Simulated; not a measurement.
A set of 12 reactions (group exchange), with CCSD(T)/CBS values in kJ/mol:

| reaction | ΔE |
| --- | --- |
| `O[SiH2][SiH](O)S` + SiH₄ → `O[SiH2][SiH](O)[SiH3]` + H₂S | 75.2 |
| `[AlH2][SiH2][GeH3]` + `CSC(N)F` → `F[SiH]([AlH2])[GeH3]` + `CSCN` | -155.9 |
| `N[Si](F)(F)[SiH3]` + `CN[SiH2]N` → `CN[SiH](N)[SiH3]` + `N[SiH](F)F` | -4.7 |
| `O[Si](O)(O)[O][AlH2]` + `O[SiH2]F` → `O[SiH](F)[Si](O)(O)O` + `[OH][AlH2]` | 163.4 |
| `[CH3][Al]([CH3])[CH2]O` + SiH₄ → `[CH3][Al]([SiH3])[CH2]O` + CH₄ | -17.4 |
| `C[CH](C)[SnH3]` + `N[SiH](O)S` → `N[SiH](O)[SnH3]` + `CC(C)S` | 70.2 |
| `B[Si](O)(O)F` + SiH₄ → `B[Si](O)(F)[SiH3]` + H₂O | 131.3 |
| `FCBCl` + `S[SiH]1C[SiH2]1` → `ClB[SiH]1C[SiH2]1` + `FCS` | 95.2 |
| `CP(C)C` + `B1B[SiH2]1` → `CB1B[SiH2]1` + `CPC` | -21.9 |
| `[CH3][Nb](=[O])([OH])[F]` + CH₄ → `[CH3][Nb]([CH3])(=[O])[OH]` + H–F | 207.4 |
| `BCC(B)C` + `C=CCO` → `C=C(C)CO` + `BCCB` | -10.9 |
| `N=C(Cl)[SeH]` + `CO[SiH3]` → `CO[SiH2][SeH]` + `N=CCl` | -103.8 |

Computed with an electronic-structure code on PBE0-D4/def2-TZVP structures; ΔE is electronic, products minus reactants. CCSD(T)/CBS is the MP2 limit (def2-TZVPP, def2-QZVPP) plus CCSD(T) − MP2 in def2-TZVPP, frozen cores. This one scheme is used for every species. DFT in def2-TZVPP. B3LYP here is the variant with VWN-RPA as its local correlation; programs differ in this. def2 core potentials past Kr. For Ge, Nb, Se, Sn outer-core shells are correlated without core-valence functions, which leaves a few kJ/mol of doubt a bond. Scalar relativity is left out up to krypton. One conformer a species, not always the lowest.

**Question.** Give the mean, mean absolute and largest difference (level minus CCSD(T)/CBS, kJ/mol) for: PBE-D4, r2SCAN-D4, B3LYP-D4, ωB97M-V, B2PLYP, PBE0, B3LYP, HF/def2-TZVPP, CCSD/def2-TZVPP, HF/def2-QZVPP, MP2/def2-QZVPP, SCS-MP2/def2-QZVPP, MP2/CBS(def2), CCSD/CBS(def2). (Estimate.)

**Answer.** The program gave:
```json
{"level": "PBE-D4", "mean": "-6.2", "mean absolute": "12.6", "largest": "-34.8"}
{"level": "r2SCAN-D4", "mean": "0.6", "mean absolute": "5.6", "largest": "19.8"}
{"level": "B3LYP-D4", "mean": "-0.3", "mean absolute": "5.4", "largest": "16.5"}
{"level": "ωB97M-V", "mean": "3.3", "mean absolute": "4.7", "largest": "12.6"}
{"level": "B2PLYP", "mean": "2.4", "mean absolute": "5.1", "largest": "17.5"}
{"level": "PBE0", "mean": "-3.4", "mean absolute": "7.7", "largest": "-16.6"}
{"level": "B3LYP", "mean": "0.6", "mean absolute": "6.5", "largest": "22.5"}
{"level": "HF/def2-TZVPP", "mean": "7.0", "mean absolute": "13.4", "largest": "32.9"}
{"level": "CCSD/def2-TZVPP", "mean": "1.8", "mean absolute": "3.3", "largest": "8.3"}
{"level": "HF/def2-QZVPP", "mean": "7.2", "mean absolute": "13.9", "largest": "35.6"}
{"level": "MP2/def2-QZVPP", "mean": "3.3", "mean absolute": "4.9", "largest": "9.4"}
{"level": "SCS-MP2/def2-QZVPP", "mean": "4.1", "mean absolute": "5.1", "largest": "11.6"}
{"level": "MP2/CBS(def2)", "mean": "2.8", "mean absolute": "4.7", "largest": "9.8"}
{"level": "CCSD/CBS(def2)", "mean": "0.5", "mean absolute": "2.1", "largest": "5.4"}
```

The largest T1 diagnostic in the set is 0.022, for `[CH3][Nb](=[O])([OH])[F]` (customary mark 0.02).

CCSD(T)/CBS is a level of theory with its own doubt, and the functionals carry their triple-zeta basis error, so these figures describe this set and don't rank the functionals.

Wall-clock times of runs on species here (2 to 15 atoms): PBE-D4/def2-TZVPP single point (45 runs), 0.2 to 7 s each on 2 to 8 threads, plus one NVIDIA H100 GPU for 2 of the runs; B3LYP-D4/def2-TZVPP single point (45 runs), 0.25 to 11 s each on 2 to 8 threads, plus one NVIDIA H100 GPU for 2 of the runs; CCSD(T)/def2-QZVPP single point (7 runs), 0.75 to 30 s each on 2 threads, plus one NVIDIA H100 GPU for one of the runs; wB97M-V/def2-TZVPP single point (45 runs), 0.55 to 25 s each on 2 to 8 threads, plus one NVIDIA H100 GPU for 2 of the runs; PBE0-D4/def2-TZVP relaxation (45 runs), 0.6 s to 3.8 min each on 2 to 8 threads, plus one NVIDIA H100 GPU for 2 of the runs; CCSD(T)/def2-TZVPP single point (45 runs), 0.25 s to 13 min each on 2 to 8 threads, plus one NVIDIA H100 GPU for 3 of the runs. They ran on various AMD EPYC, Arm Neoverse and Intel Xeon processors (where recorded). Some hosts and some GPUs were shared with other jobs. The program was a development build.
